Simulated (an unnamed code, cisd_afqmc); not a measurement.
System: BHF, charge 0, doublet. BHF (SMILES [BH]F, doublet).
B3LYP-D3(BJ)/def2-TZVP minimum from the unnamed code:
```
B
F 1 1.3046
H 1 1.2028 2 121.00
```
Charge 0, spin multiplicity 2.

Atomisation energy term by term, kcal/mol (programs: unnamed code, cisd_afqmc). Open shells are spin-unrestricted; no spin-orbit coupling. Cores are frozen in correlated methods. Rows without X2C or -DK are non-relativistic. AFQMC is phaseless with a CISD trial state; ± is one standard error, without the phaseless bias. Outlying blocks are dropped, and bars are widened where a walk drifts. Over all cases where full CI ran beside it in this data, AFQMC minus full CI had a median of +0.1 mEh and passed +0.4 mEh in a tenth of the cases. CBS(X,Y): correlation extrapolated as X^-3, Hartree-Fock from the larger set (Q,5: extrapolated as (X+1)exp(-9√X)). A bracket is a step between two methods taken in the basis named. '+ core + X2C': CCSD(T) terms for core correlation (cc-pwCVTZ) and scalar relativity (cc-pVTZ-DK). Where a partner has so few electrons that a lower coupled-cluster level is exact, that level stands in.

```tsv
term	basis	kcal/mol
Hartree-Fock	CBS(cc-pVQZ,cc-pV5Z)	186.00
CCSD correlation	CBS(cc-pVQZ,cc-pV5Z)	42.96
(T)	CBS(cc-pVQZ,cc-pV5Z)	3.57
CCSDT(Q) - CCSD(T)	cc-pVQZ	-0.01
CCSDTQ - CCSDT(Q)	cc-pVDZ	-0.04
core correlation	cc-pwCVTZ	1.00
scalar relativity	X2C, cc-pVTZ-DK	-0.25
minus zero-point energy	B3LYP-D3(BJ)/def2-TZVP, harmonic	-6.94
sum: D0		226.3
```

The step beyond CCSD(T) by other levels: CCSDTQ in cc-pVDZ 0.22; AFQMC/CISD in cc-pVDZ 0.13 ± 0.16; CCSDT(Q) in cc-pVDZ 0.26; CCSDT(Q) in cc-pVTZ 0.03 kcal/mol.
